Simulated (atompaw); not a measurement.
## Logarithmic derivatives: tellurium, PAW (atompaw)

| Item | Value |
| --- | --- |
| Element | Te |
| Generator | atompaw 4.2.0.5 |
| Type | PAW |
| Functional | PBE |
| Relativity | non-relativistic |
| Frozen core | [Kr] |
| Valence charge | 16 |
| Reference configuration | 4d10 5s2 5p2 (charge +2) |
| Partial waves | 5s (bound): rc 2.30 bohr; 5s channel at -1.7 Ry: rc 2.30 bohr; 5p (bound): rc 2.30 bohr; 5p channel at -1.25 Ry: rc 2.30 bohr; 4d (bound): rc 1.30 bohr; 4d channel at -3.6 Ry: rc 2.30 bohr |
| Local potential | bessel scheme, radius 2.10 bohr |
| Core correction | smooth core density matched at 2.25 bohr |
| Augmentation charge | sinc compensation charge, radius 1.90 bohr; PAW radius 2.30 bohr; waves and projectors: custom polynom vanderbiltortho |

The phase is arctan(r·u′/u) with u = r·R(r), unwrapped; energies in Ry, scanned from -7 to 5 Ry. A pole is an energy at which the radial function vanishes at the test radius. The pseudo phase is shifted by a multiple of π to meet the all-electron one at the reference energy, and phase errors are pseudo minus all-electron; the curves can meet again beyond the range given. Levels narrower than the energy grid can be missing from the lists of poles.

| channel | radius (bohr) | reference energy (Ry) | poles, all-electron | poles, pseudo | unbroken range about the reference energy with phases within 0.05 rad | phase error 1 Ry above the reference energy (rad) |
| --- | --- | --- | --- | --- | --- | --- |
| s | 2.32 | -2.30 | -0.42 | -0.43, 4.36 | below 2.4 | -0.000 |
| p | 2.32 | -1.63 | 0.89 | 0.88 | below 3.8 | -0.000 |
| d | 2.32 | -4.62 | -4.55, 3.41 | -4.55, 2.56 | below -0.8 | +0.000 |

Phases in the s channel:

```json
{"E (Ry)": "-7.00", "all-electron": "1.353", "pseudo": "1.353"}
{"E (Ry)": "-6.52", "all-electron": "1.337", "pseudo": "1.337"}
{"E (Ry)": "-6.04", "all-electron": "1.318", "pseudo": "1.318"}
{"E (Ry)": "-5.56", "all-electron": "1.294", "pseudo": "1.293"}
{"E (Ry)": "-5.08", "all-electron": "1.260", "pseudo": "1.260"}
{"E (Ry)": "-4.60", "all-electron": "1.211", "pseudo": "1.211"}
{"E (Ry)": "-4.12", "all-electron": "1.134", "pseudo": "1.134"}
{"E (Ry)": "-3.64", "all-electron": "0.992", "pseudo": "0.992"}
{"E (Ry)": "-3.16", "all-electron": "0.661", "pseudo": "0.660"}
{"E (Ry)": "-2.68", "all-electron": "-0.201", "pseudo": "-0.201"}
{"E (Ry)": "-2.20", "all-electron": "-1.010", "pseudo": "-1.010"}
{"E (Ry)": "-1.72", "all-electron": "-1.315", "pseudo": "-1.315"}
{"E (Ry)": "-1.24", "all-electron": "-1.452", "pseudo": "-1.452"}
{"E (Ry)": "-0.76", "all-electron": "-1.531", "pseudo": "-1.531"}
{"E (Ry)": "-0.28", "all-electron": "-1.585", "pseudo": "-1.586"}
{"E (Ry)": "0.20", "all-electron": "-1.628", "pseudo": "-1.629"}
{"E (Ry)": "0.68", "all-electron": "-1.666", "pseudo": "-1.668"}
{"E (Ry)": "1.16", "all-electron": "-1.703", "pseudo": "-1.708"}
{"E (Ry)": "1.64", "all-electron": "-1.743", "pseudo": "-1.753"}
{"E (Ry)": "2.12", "all-electron": "-1.790", "pseudo": "-1.816"}
{"E (Ry)": "2.60", "all-electron": "-1.853", "pseudo": "-1.924"}
{"E (Ry)": "3.08", "all-electron": "-1.944", "pseudo": "-2.226"}
{"E (Ry)": "3.56", "all-electron": "-2.098", "pseudo": "-3.802"}
{"E (Ry)": "4.04", "all-electron": "-2.409", "pseudo": "-4.569"}
{"E (Ry)": "4.52", "all-electron": "-3.072", "pseudo": "-4.764"}
{"E (Ry)": "5.00", "all-electron": "-3.816", "pseudo": "-4.896"}
```

Run time: the atompaw run behind this took 0.88 s of wall time on one thread (processor not recorded).
